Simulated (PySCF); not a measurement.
Predicted microwave data (PBE0/def2-SVPD in PySCF (dipole) on a GFN2-xTB geometry, gas phase) for one isomer of C7H10O:

| Item | Value |
| --- | --- |
| Rotational constants | A = 7444, B = 799.1, C = 758.0 MHz |
| Dipole components | \|μa\| = 0.38 D, \|μb\| = 0.06 D, \|μc\| = 1.43 D |
| Inertial defect | -33.60 u·Å² |
| κ | -0.99 |

Task: Which candidate fits, each taken in the one conformer that was computed?
A. `[CH2:1]=[CH:2]/[CH:3]=[C:4]1\[CH2:5][C@H:6]1[CH2:7][OH:8]` with C1–C2–C3–C4 179°, C5–C6–C7–O8 -79°, C6–C7–O8–H -56°
B. `[CH2:1]=[CH:2][C:3]([CH:4]=[CH2:5])=[CH:6][CH2:7][OH:8]` with C1–C2–C3–C4 18°, C2–C3–C4–C5 42°, C3–C6–C7–O8 179°, C6–C7–O8–H -57°
C. `[CH2:1]=[CH:2][CH2:3][C:4](=[CH2:5])[C:6]([CH3:7])=[O:8]` with C1–C2–C3–C4 -130°, C2–C3–C4–C5 -103°, C3–C4–C6–C7 7°

Result: A. It is C=C/C=C1\C[C@H]1CO, a near-prolate asymmetric top, point group C1. The candidates at the same level (rigid rotor, commonest isotopes):

```
            SMILES  A (MHz)  B (MHz)  C (MHz)  μa (D)  μb (D)  μc (D)  Δ (u·Å²)  point group                        rotor
     C=CC(C=C)=CCO     3814     1111    887.2    1.08    0.18    1.09    -17.89           C1               asymmetric top
   C=CCC(=C)C(C)=O     3057     1528     1134    2.80    0.60    1.18    -50.28           C1               asymmetric top
C=C/C=C1\C[C@H]1CO     7444    799.1    758.0    0.38    0.06    1.43    -33.60           C1  near-prolate asymmetric top
```

`C=CCC(=C)C(C)=O` has B 91 % too high; `C=CC(C=C)=CCO` has A 49 % too low. No structure here is proved a minimum.

Time and hardware: 3 timed runs behind this (TDDFT PBE0/def2-SVPD; inputs of 18 atoms) took 52 to 92 s of wall time each, on one thread of various Arm Neoverse and Intel Xeon processors. The hosts were shared with other jobs.
